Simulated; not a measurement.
Input (CCSD(T)/cc-pVQZ):

Input:
```yaml
crystal:
  periodic: [false, false, false]
  atoms:
    - {symbol: C, position_ang: [2.32459174, -0.53842230, 0.02234111]}
    - {symbol: C, position_ang: [0.94701840, 0.03594421, 0.36580575]}
    - {symbol: N, position_ang: [0.04595774, -0.14693872, -0.70372444]}
    - {symbol: C, position_ang: [-1.15488914, 0.56918781, -0.52438518]}
    - {symbol: C, position_ang: [-2.14648276, 0.02020338, 0.54446771]}
    - {symbol: H, position_ang: [2.22727826, -1.60390489, -0.20742304]}
    - {symbol: H, position_ang: [2.71819208, -0.04632750, -0.87227658]}
    - {symbol: H, position_ang: [3.04111092, -0.41855756, 0.84560901]}
    - {symbol: H, position_ang: [1.08857573, 1.12467750, 0.63846637]}
    - {symbol: H, position_ang: [0.65556798, -0.43013570, 1.35150870]}
    - {symbol: H, position_ang: [-0.99111549, 1.65331701, -0.23936956]}
    - {symbol: H, position_ang: [-1.71537784, 0.60038842, -1.47589014]}
    - {symbol: H, position_ang: [-1.68735729, 0.01900203, 1.53738679]}
    - {symbol: H, position_ang: [-2.41294536, -1.01341088, 0.29936444]}
    - {symbol: H, position_ang: [-3.06706246, 0.62204406, 0.59931855]}
basis:
  gaussian:
    orbitals: cc-pVQZ
total_charge: -1
magnetization: {spin_polarized: false}
correlation: {method: ccsd_t, electrons: outside_noble_gas}
```

End of the output:

```
integrals: 18.21 GiB planned
3322 factors; integrals over basis functions are off by at most 1.1e-3 eV
6.36 GiB of device memory are held for the factors and their scratch space
mean field: 6.06 GiB planned
mean field evaluation 1: about -5758.2484 eV, gradient 3.4e1 eV
mean field evaluation 2: about -5758.4121 eV, gradient 3.4e1 eV
mean field evaluation 4: about -5761.7429 eV, gradient 6.4e0 eV
mean field evaluation 8: about -5761.8520 eV, gradient 3.2e-1 eV
mean field evaluation 16: about -5760.9539 eV, gradient 1.7e1 eV
mean field -5761.85260441 eV, -211.7441776880 hartree, gradient 6.3e-6 eV, S^2 0.000000; 0 other end points of the search recorded, 0 dependent functions left out
5 core orbitals not correlated
reference -5761.85260441 eV, -211.7441776880 hartree; 16, 16 occupied and 554, 554 virtual orbitals, 3322 factors
second order -27.38440214 eV of doubles, -0.00000000 eV of singles
coupled cluster: 40.89 GiB planned
cycle   1  -27.51514665 eV  change   -1.3e-1 eV  update   1.2e-1
cycle   2  -28.14095480 eV  change   -6.3e-1 eV  update   3.9e-2
cycle   3  -28.32204392 eV  change   -1.8e-1 eV  update   2.4e-2
cycle   4  -28.32575644 eV  change   -3.7e-3 eV  update   7.8e-3
cycle   5  -28.31986612 eV  change    5.9e-3 eV  update   5.1e-3
cycle   6  -28.32051531 eV  change   -6.5e-4 eV  update   2.6e-3
cycle   7  -28.32090619 eV  change   -3.9e-4 eV  update   1.1e-3
cycle   8  -28.32041145 eV  change    4.9e-4 eV  update   4.8e-4
cycle   9  -28.32045940 eV  change   -4.8e-5 eV  update   2.2e-4
cycle  10  -28.32066943 eV  change   -2.1e-4 eV  update   1.0e-4
cycle  11  -28.32053463 eV  change    1.3e-4 eV  update   4.7e-5
cycle  12  -28.32054928 eV  change   -1.5e-5 eV  update   2.4e-5
perturbative correction -1.26037946 eV, -0.0463180910 hartree
Total energy: -5791.43353316 eV, -212.8312567689 hartree
```

It need not be the lowest isomer of its formula. Whether it binds its extra electron was not tested at this geometry.
